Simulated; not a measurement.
Values are calculated unless marked as measured or tabulated.
Task: Valence configurations of No II (all share [Rn]). Code: a radial shooting solver on a logarithmic mesh with Libxc functionals. Model: scalar-relativistic Kohn-Sham, PBE, spin-polarised, spherical densities, finite nucleus; open shells are filled with parallel spins first (spin-orbit coupling, left out, can overturn this in heavy ions); Fermi nuclear charge, rms radius 5.9 fm (estimated from 0.836 A^(1/3) + 0.57 fm). Order these by energy: 5f14 6d1; 5f12 7s1 7p2; 5f13 6d1 7p1; 5f13 7s2; 5f12 6d2 7s1; 5f13 7s1 7p1; 5f14 7p1; 5f14 7s1; 5f13 6d1 7s1; 5f12 6d1 7s1 7p1.

Result: From the lowest, in eV above it: 5f14 7s1 0.000; 5f14 6d1 3.840; 5f14 7p1 4.717; 5f13 7s2 5.496; 5f13 6d1 7s1 8.039; 5f13 7s1 7p1 10.340; 5f13 6d1 7p1 13.403; 5f12 6d2 7s1 19.042; 5f12 6d1 7s1 7p1 22.523; 5f12 7s1 7p2 26.861. NIST lists [Rn] 5f14 7s1 as the ground configuration; this level of theory agrees among the configurations tried. The energies are those of spherical high-spin densities, not of single terms.

Run times: 10 timed runs behind this took 0.46 to 0.49 s of wall time each (median 0.48 s), on one thread (processor not recorded).
